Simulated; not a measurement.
Species: Fr L. Configuration: [Kr] 4d2. Method: scalar-relativistic Kohn-Sham, exchange-only LDA, spin-polarised, spherical densities, point nucleus; open shells are filled with parallel spins first (spin-orbit coupling, left out, can overturn this in heavy ions); computed with a radial shooting solver on a logarithmic mesh with Libxc functionals.

Unscreened Slater integrals over Kohn-Sham orbitals (eV). They are taken over the spin-up orbitals.

| integral | value |
|---|---|
| F0(4d,4d) | 74.035 |
| F2(4d,4d) | 37.619 |
| F4(4d,4d) | 25.673 |
| F0(4d,4p) | 73.562 |
| F2(4d,4p) | 37.520 |
| G1(4d,4p) | 46.375 |
| G3(4d,4p) | 29.821 |
| F0(4d,4s) | 75.017 |
| G2(4d,4s) | 37.263 |
| F0(4d,3d) | 94.556 |
| F2(4d,3d) | 28.618 |
| F4(4d,3d) | 14.515 |
| G0(4d,3d) | 9.0213 |
| G2(4d,3d) | 11.656 |
| G4(4d,3d) | 9.2368 |
| F0(4p,4p) | 73.335 |
| F2(4p,4p) | 38.044 |
| F0(4p,4s) | 74.725 |
| G1(4p,4s) | 50.158 |
| F0(4p,3d) | 92.839 |
| F2(4p,3d) | 27.014 |
| G1(4p,3d) | 8.7198 |
| G3(4p,3d) | 8.8638 |
| F0(4s,4s) | 76.268 |
| F0(4s,3d) | 95.422 |
| G2(4s,3d) | 9.2516 |
| F0(3d,3d) | 169.17 |
| F2(3d,3d) | 86.660 |
| F4(3d,3d) | 55.866 |

Derived for the open shells (J is the average intra-shell exchange parameter used in DFT+U). 4d: Racah B = F2/49 - 5 F4/441 = 0.4767 eV, C = 35 F4/441 = 2.038 eV, C/B = 4.27, F4/F2 = 0.682, J = (F2 + F4)/14 = 4.521 eV.

Timing: the run behind this took 0.21 s of wall time on one thread (processor not recorded).
